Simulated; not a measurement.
The numbers below are computed, except where a source is named.
Cn, configuration [Rn] 5f14 6d10 7s2 (a chosen configuration; the ground configuration is not known).

Level of theory: scalar-relativistic Kohn-Sham, SCAN, spin-unpolarised, spherical densities, finite nucleus; meta-GGA in the generalised Kohn-Sham scheme; Fermi nuclear charge, rms radius 6.07 fm (estimated from 0.836 A^(1/3) + 0.57 fm) (a radial shooting solver on a logarithmic mesh with Libxc functionals).

Energy parts (eV):
part                       energy
total                 -1276653.37
kinetic                1689491.03
electron-nucleus      -3402545.95
Hartree                 455002.50
exchange-correlation    -18600.95

Orbitals (lengths in bohr, moments of r in powers of bohr):
\begin{tabular}{lrrrr}
orbital & occ. & eigenvalue (eV) & <r> & <r^2> \\ \hline
1s & 2 & -192329.9 & 0.009808 & 0.0001406 \\
2s & 2 & -39194.21 & 0.04117 & 0.002042 \\
2p & 6 & -29443.55 & 0.04155 & 0.002130 \\
3s & 2 & -10516.79 & 0.1075 & 0.01330 \\
3p & 6 & -7910.293 & 0.1172 & 0.01600 \\
3d & 10 & -6322.601 & 0.1083 & 0.01370 \\
4s & 2 & -3007.384 & 0.2294 & 0.05945 \\
4p & 6 & -2163.115 & 0.2574 & 0.07526 \\
4d & 10 & -1556.446 & 0.2661 & 0.08135 \\
4f & 14 & -994.4439 & 0.2528 & 0.07367 \\
5s & 2 & -775.7097 & 0.4540 & 0.2303 \\
5p & 6 & -496.3663 & 0.5241 & 0.3079 \\
5d & 10 & -275.1526 & 0.5909 & 0.3951 \\
6s & 2 & -134.9024 & 0.9310 & 0.9654 \\
5f & 14 & -73.1110 & 0.7088 & 0.5843 \\
6p & 6 & -61.3043 & 1.170 & 1.532 \\
7s & 2 & -9.5171 & 2.470 & 6.916 \\
6d & 10 & -8.3526 & 1.750 & 3.597 \\
\end{tabular}

The highest occupied level is 6d at -8.353 eV. Summed over all electrons, <r^2> = 78.05 bohr^2, which gives a Langevin (diamagnetic) susceptibility term of -61.8 x 10^-6 cm^3/mol. The density falls to 0.001 e/bohr^3 at r = 4.29 bohr.

Run time: the run behind this took 0.2 s on one thread (processor not recorded).
